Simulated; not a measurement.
Cartesian coordinates in Å:
```
C -1.470 0.920 -1.595
O -0.731 -0.003 -0.835
W -0.164 -0.424 0.863
C 1.921 -0.667 0.798
S -0.928 -2.284 1.561
S -0.515 1.136 2.261
H -1.551 1.874 -1.069
H -0.961 1.068 -2.549
H -2.468 0.516 -1.781
H 2.313 -0.929 1.783
H 2.388 0.265 0.468
H 2.165 -1.472 0.097
```

The species carries charge 0 and has multiplicity 1. W: def2 effective core potential.

Question: List the PBE/def2-TZVPP orbital energies in eV (the Gaussian-basis code of the program). (Estimate.)

Answer: the program gave: Occupied: -2395.44, -2395.23, -511.81, -271.00, -268.94, -208.41, -208.20, -154.48, -154.45, -154.41, -154.28, -154.23, -154.22, -78.56, -43.16, -42.80, -42.73, -26.00, -17.64, -17.21, -16.63, -16.27, -12.84, -11.98, -11.94, -10.35, -10.29, -8.86, -8.64, -8.33, -8.15, -7.74, -7.28, -6.96, -6.61, -5.91. Lowest empty: -3.07, -2.99, -1.84, -1.51, -1.30, -0.38, 0.76, 1.30.
